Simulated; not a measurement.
Program: an electronic-structure code. Geometries: PBE0-D4/def2-TZVP. ΔE: electronic, gas phase. CBS: MP2 limit from def2 TZ/QZ plus the TZ coupled-cluster correction, frozen cores. This one scheme is used for every species. DFT in def2-TZVPP. B3LYP here is the variant with VWN-RPA as its local correlation; programs differ in this. For Se outer-core shells are correlated without core-valence functions, which leaves a few kJ/mol of doubt a bond. Scalar relativity is left out up to krypton. One conformer a species, not always the lowest.

Reaction (formal exchange of groups at the Si–C bond): `CC([SiH3])[SeH]` + `OCCO` → `OCC[SiH3]` + `CC(O)[SeH]`

```
         level  ΔE (kcal/mol)
      B3LYP-D4            1.2
          PBE0            0.7
         B3LYP            0.2
CCSD/CBS(def2)            1.2
```

(1) What does CCSD(T)/CBS give? (An estimate is asked.)

Largest T1 diagnostic among the species: 0.010.

Answers

(1) The program gave: +1.4 kcal/mol. The listed levels differ from it by -0.2, -0.7, -1.2, -0.2 kcal/mol.

In def2-TZVPP, CCSD(T) changes the Hartree–Fock value by +0.7 kcal/mol (the triples alone add +0.2 kcal/mol) and MP2 changes it by +1.0 kcal/mol. The D4 term adds +1.0 kcal/mol with B3LYP and +0.5 kcal/mol with PBE0; it sums over pairs of atoms, weighted by their polarisabilities, and B3LYP, whose exchange is more repulsive, gets the larger term.

CCSD(T)/CBS has its own doubt, a few kJ/mol and more with outer-core shells, so smaller differences from it don't rank the levels.

Wall times of runs on species here (10 to 12 atoms): PBE0-D4/def2-TZVPP single point (4 runs), 2 to 3.3 s each on 2 to 4 threads; PBE0-D4/def2-TZVP vibrational analysis (2 runs), 92 s to 2.6 min each on 4 threads. They ran on AMD EPYC 7R13 or Arm Neoverse V2. The hosts were shared, and the program was a development build.
